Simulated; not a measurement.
One composition, many first guesses: GeF2(OH)2. Multiplicity 1 throughout.

Level of theory: PBE0/def2-TZVP, restricted.

|  | start | first stationary point | final structure | point group | ΔE (kcal/mol) |
|---|---|---|---|---|---|
| A | square planar, trans F/O, F/O | minimum | same bonds, tetrahedral | C2 | 0.0 |
| B | seesaw, trans F/F | minimum | same bonds, tetrahedral | C2 | 0.0 |
| C | square planar, trans F/O, F/O | minimum | same bonds, tetrahedral | C2 | 0.0 |
| D | square pyramidal with the centre at the apex | minimum | same bonds, tetrahedral; against C: another conformation, H–O–Ge–O torsions 27/162° against 152° | C1 | 0.2 |
| E | trigonal monopyramidal, O at the apex | first-order saddle (Cs; tetrahedral; against the end: another conformation, F–Ge–O–H torsions 58/123° against 38/78/95/151°) | same bonds, tetrahedral; against C: another conformation, H–O–Ge–O torsions 27/162° against 152° | C1 | 0.2 |
| F | square pyramidal with the centre at the apex | minimum | same bonds, tetrahedral; against C: another conformation, H–O–Ge–O torsions 28/162° against 152° | C1 | 0.2 |
| G | tetrahedral | first-order saddle (C2v; tetrahedral; against the end: another conformation, F–Ge–O–H torsions 57/58° against 29/87°) | same bonds, tetrahedral | C2 | 0.0 |

A symmetric start tends to keep its symmetry and may stop on a saddle point; such points were followed down their imaginary modes. ΔE is the electronic energy of the final structure above the lowest one found. Bonds are judged by distance (1.2 times the sum of covalent radii, 1.32 for bridging hydrogen, 1.5 where pieces are held stiffly; atoms across a flat four-ring of two O, N, S or halogen bridges, and doubly bridged s-block atoms, are not joined). An optimiser finds the nearest stationary point, so a lower structure may exist.
